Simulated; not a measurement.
System: C4H5, net charge 0, doublet state. 
Coordinates optimised at B3LYP-D3(BJ)/def2-TZVP:
SMILES: CC1=[C]C1
```xyz
9

C      1.5809     0.0495    -0.0300
C      0.1346     0.2146     0.1156
C     -1.0085     0.6854     0.4216
C     -1.2018    -0.5998    -0.2929
H      1.9231    -0.8672     0.4562
H      1.8669    -0.0029    -1.0832
H      2.0987     0.8960     0.4264
H     -1.4310    -1.5108     0.2565
H     -1.4894    -0.6133    -1.3422
```
Charge 0, spin multiplicity 2.

Parts of the frozen-core correlation energy in 6-31G (hartree). Frozen orbitals: 4; correlated occupied orbitals by spin: 11 and 10; virtual: 31 and 32.

The UHF reference is spin-contaminated (<S^2> 0.959 in 6-31G, above the value for a pure doublet).

```json
[
 {"term": "reference (HF)", "value": "-154.14496"},
 {"term": "MP2 opposite-spin", "value": "-0.25451"},
 {"term": "MP2 same-spin", "value": "-0.07777"},
 {"term": "CCSD correlation", "value": "-0.38096"},
 {"term": "(T)", "value": "-0.01226"},
 {"term": "T1 diagnostic", "value": "0.035"},
 {"term": "largest doubles amplitude", "value": "0.108"},
 {"term": "<S^2> of the reference", "value": "0.959"}
]
```
